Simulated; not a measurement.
Program: an electronic-structure code. Geometries: PBE0-D4/def2-TZVP. ΔE: electronic, gas phase. CBS: MP2 limit from def2 TZ/QZ plus the TZ coupled-cluster correction, frozen cores. Functionals use def2-TZVPP. B3LYP here is the variant with VWN-RPA as its local correlation; programs differ in this. def2 core potentials past Kr. For Te outer-core shells are correlated without core-valence functions, which leaves a few kJ/mol of doubt a bond. One conformer a species, not always the lowest.

`C[Te][Te]C` + `C#C[SiH2][AlH][SiH3]` → `C#C[SiH2][Te]C` + `C[Te][AlH][SiH3]`  (redistribution)

```csv
level,ΔE (kJ/mol),difference from CCSD(T)/CBS
PBE-D4,-59.7,26.7
r2SCAN-D4,-67.5,18.9
PBE0-D4,-70.5,15.9
B3LYP-D4,-81.8,4.6
ωB97M-V,-82.3,4.1
B2PLYP,-90.5,-4.1
r2SCAN,-67.7,18.7
PBE0,-71.9,14.5
B3LYP,-85.0,1.4
HF/def2-TZVPP,-126.2,-39.8
MP2/def2-TZVPP,-97.1,-10.7
SCS-MP2/def2-TZVPP,-101.4,-15.0
CCSD/def2-TZVPP,-99.4,-13.0
CCSD(T)/def2-TZVPP,-92.0,-5.6
HF/def2-QZVPP,-123.9,-37.5
HF/CBS(def2),-123.5,-37.1
CCSD(T)/CBS,-86.4,0
```

Largest T1 diagnostic among the species: 0.015.

From PBE to PBE0 (25 % exact exchange), in def2-TZVPP and without D4, ΔE moves by −10.4 kJ/mol. In def2-TZVPP, CCSD(T) changes the Hartree–Fock value by +34.2 kJ/mol (the triples alone add +7.4 kJ/mol) and MP2 changes it by +29.1 kJ/mol. The D4 term adds +3.2 kJ/mol with B3LYP and +1.4 kJ/mol with PBE0; it sums over pairs of atoms, weighted by their polarisabilities, and B3LYP, whose exchange is more repulsive, gets the larger term.

CCSD(T)/CBS has its own doubt, a few kJ/mol and more with outer-core shells, so smaller differences from it don't rank the levels.

Wall times of runs on species here (10 to 12 atoms): PBE-D4/def2-TZVPP single point (4 runs), 1.9 to 3.2 s each; B3LYP-D4/def2-TZVPP single point (4 runs), 3.7 to 7 s each; MP2/def2-QZVPP single point (4 runs), 19 to 31 s each; CCSD(T)/def2-TZVPP single point (4 runs), 46 s to 6.1 min each. They ran on 4 threads of various AMD EPYC and Arm Neoverse processors (where recorded). Some hosts were shared, and the program was a development build.
